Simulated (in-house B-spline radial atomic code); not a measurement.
# Ionising U LXXXIX (U88+) with different functionals

Computed with an all-electron radial atomic-structure program (B-spline basis): scalar-relativistic (spin-free X2C) Hamiltonian, Fermi nucleus of rms radius 5.8571 fm, spin-polarised at highest spin, spherical fractional occupations for the functionals, the average over the highest-spin determinants for Hartree-Fock. The ionisation energy is the difference of two self-consistent energies, [He] 2s2 → [He] 2s1, without Breit or QED terms; ε is the level of the shell that loses the electron (its least bound occupied spin orbital). There is no spin-orbit coupling in this Hamiltonian.

| method | rung | ΔSCF (eV) | -ε(2s) (eV) |
| --- | --- | --- | --- |
| Hartree-Fock | Hartree-Fock | 32435.0 | 32435.5 |
| LDA PW92 | LDA | 32418.4 | 32242.0 |
| PBEsol | GGA | ? | ? |
| B3LYP | global hybrid | 32443.9 | 32302.4 |
| B97-1 | global hybrid | 32444.6 | 32303.7 |
| wB97X | range-separated hybrid | ? | ? |
| LC-wPBE | range-separated hybrid | 32449.5 | 32274.8 |

**Question.** What does wB97X give?

**Answer.** ΔSCF 32429.2 eV, and -ε(2s) = 32305.5 eV.

**Question.** What does PBEsol give?

**Answer.** ΔSCF 32434.5 eV, and -ε(2s) = 32257.2 eV.

**Question.** Among the functionals, which spreads more, the ΔSCF values or the orbital energies?

**Answer.** The orbital energies: ΔSCF values span about 31.2 eV and the orbital energies 63.5 eV.

**Question.** How do they compare with the NIST value?

**Answer.** NIST lists 32400 eV ± 300 (tabulated theory, ground level to ground level). Errors run from +18.4 to +49.5 eV; all lie within about twice that uncertainty, so the table can't rank the methods. Hartree-Fock also lacks correlation.

Time and hardware: 7 timed runs behind this took 0.09 to 0.37 s of wall time each (median 0.13 s), on one thread (processor not recorded).
